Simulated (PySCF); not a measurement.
The aim was a calculation of F₃OTa, triplet, at a GFN2-xTB geometry (such geometries of metal compounds can be far from the true shape) (the multiplicity is a formal guess) (core potentials on Ta) with SVWN5/def2-SV(P) (PySCF).

The PySCF input:
```python
from pyscf import gto, scf, dft

mol = gto.Mole()
mol.atom = '''
    Ta   -0.01066251    0.04207787   -0.01079469
    O     1.56869310    0.76107597   -0.45743268
    F     1.16433961   -1.36758425    0.39255051
    F    -1.40073755   -1.15354263    0.07044527
    F    -1.07151112    1.50331666    0.03116803
'''
mol.basis = 'def2-sv(p)'
mol.ecp = {'Ta': 'def2-sv(p)'}
mol.verbose = 3
mol.build()

mf = dft.UKS(mol)
mf.xc = 'lda,vwn'
mf.kernel()
```

The log (banner, timings and long lists left out):

```
converged SCF energy = -429.080592479199  <S^2> = 1.4210855e-14  2S+1 = 1
```

**Question.** What went wrong, and how is it mended?

**Answer.** spin was left out for an open shell. The run ends without an error, but with the wrong result: -429.08059 Eh against -429.02652 Eh for the correct input (-33.93 kcal/mol). Signs: electrons (alpha, beta) 24, 24 in place of 25, 23; <S^2> 0.00 in place of 2.00. The run gave the closed-shell singlet, which is the lower state here, as expected for d⁰ Ta(V); the triplet that was asked for is an excited state. Mend, to get the triplet: spin=2.
```diff
 mol.ecp = {'Ta': 'def2-sv(p)'}
+mol.spin = 2
 mol.build()
```
